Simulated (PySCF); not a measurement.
Compound: n,2-dimethylpropanamide, C5H11NO.
Z-matrix (Å and degrees, GFN2-xTB geometry), rows numbered from 1:
```
C 
N   1  1.4422
C   2  1.3540  1  122.63
O   3  1.2117  2  122.65  1     1.51
C   3  1.5273  2  113.76  1  -176.62
C   5  1.5315  3  107.61  2    88.56
C   5  1.5251  3  109.92  2  -150.52
H   1  1.0918  2  110.82  3  -120.98
H   1  1.0889  2  107.15  3    -1.65
H   1  1.0922  2  110.94  3   117.62
H   2  1.0069  1  117.62  3  -177.73
H   5  1.0959  3  109.46  2   -30.08
H   6  1.0874  5  109.76  3    59.56
H   6  1.0877  5  110.27  3   179.13
H   6  1.0885  5  111.10  3   -60.44
H   7  1.0875  5  110.64  3  -174.04
H   7  1.0867  5  109.48  3   -53.66
H   7  1.0874  5  110.46  3    65.37
```

The closed-shell SCF was solved with PySCF and density fitting under several settings on one GFN2-xTB geometry (grid level 2 and gas phase unless stated).

| settings | basis functions | SCF cycles | E (Eh) | HOMO (eV) | LUMO (eV) | dipole (D) |
| --- | --- | --- | --- | --- | --- | --- |
| PBE0/pcSseg-1 | 174 | 14 | -326.7335 | -7.18 | 0.94 | 3.63 |
| PBE0/def2-SVPD | 231 | 14 | -326.5555 | -7.26 | 0.40 | 3.69 |

Estimate the rows for these settings: (1) B97-D/STO-3G; (2) PBE0/pcSseg-0, start guess atom.

```
                       settings  basis functions  SCF cycles     E (Eh)  HOMO (eV)  LUMO (eV)  dipole (D)
                   B97-D/STO-3G               46          15  -322.8414      -1.90       3.27        2.58
PBE0/pcSseg-0, start guess atom               85          10  -326.0149      -7.14       1.09        3.68
```

Over all rows, what range does the HOMO–LUMO gap span?

From 5.17 eV (B97-D/STO-3G) to 8.23 eV (PBE0/pcSseg-0, start guess atom). The functional of the narrowest has no exact exchange, that of the widest 25 % exact exchange.

And the dipole moment?

From 2.58 D (B97-D/STO-3G) to 3.69 D (PBE0/def2-SVPD); the largest is 1.43 times the smallest, and the median is 3.66 D.

Compare two rows with the functional PBE0: PBE0/pcSseg-1 and PBE0/pcSseg-0, start guess atom. Which energy is lower, and by how much?

PBE0/pcSseg-1 (174 functions) lies 0.7186 Eh or 451 kcal/mol below PBE0/pcSseg-0, start guess atom (85 functions).

Whole jobs, the steps after the SCF included, on one thread of an AMD EPYC 9R45, shared host:

```csv
settings,work after the SCF,wall time,peak memory
PBE0/pcSseg-1,"shieldings, charges and field gradients",12 s,0.78 GiB
PBE0/def2-SVPD,"6 singlets by full TDDFT, 2 Tamm–Dancoff triplets, polarisability",17 s,0.94 GiB
B97-D/STO-3G,"spin–spin couplings from 17 perturbed nuclei, spin–dipole term for 1 of them",4.5 s,0.40 GiB
"PBE0/pcSseg-0, start guess atom",shieldings,3.8 s,0.57 GiB
```

B97-D ran without the empirical dispersion term, which would shift the total energy alone. Cycle counts include a coarse-grid stage where the run had one.

One conformer stands for the species.
